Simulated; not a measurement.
Compare A (`CB([SiH3])CF`) with its isomer B (`B[SiH](F)CC`).

Calculated with an electronic-structure code (gas phase, PBE0-D4/def2-TZVP geometries, no zero-point term in ΔE). CCSD(T)/CBS adds triple-zeta CCSD(T) − MP2 to the extrapolated MP2 energy (def2 sets, frozen cores). DFT in def2-TZVPP. B3LYP here is the variant with VWN-RPA as its local correlation; programs differ in this. One conformer a species, not always the lowest.

(1) Which is lower in electronic energy at CCSD(T)/CBS, and by how much? (Best estimate.)

(2) Give E(B) − E(A) in kJ/mol with B3LYP, MP2/def2-TZVPP, CCSD/def2-TZVPP, PBE0-D4, B3LYP-D4, r2SCAN-D4, B2PLYP. (Estimate.)

Largest T1 diagnostic: 0.012.

Answers

(1) The calculation gave: B, by 157.6 kJ/mol.

(2) The calculation gave: B3LYP -143.0, MP2/def2-TZVPP -164.3, CCSD/def2-TZVPP -156.2, PBE0-D4 -137.4, B3LYP-D4 -143.1, r2SCAN-D4 -141.1, B2PLYP -151.8. None reverses the order clearly.

From PBE to PBE0 (25 % exact exchange), in def2-TZVPP and without D4, E(B) − E(A) moves by −9.4 kJ/mol.

Wall-clock times of runs on species here (13 atoms): PBE0-D4/def2-TZVPP single point (2 runs), 2.7 to 3.2 s each; CCSD(T)/def2-TZVPP single point (2 runs), 3.1 to 3.6 min each. They ran on 4 threads of Arm Neoverse V1 or Arm Neoverse V2. The hosts were shared with other jobs. The program was a development build.
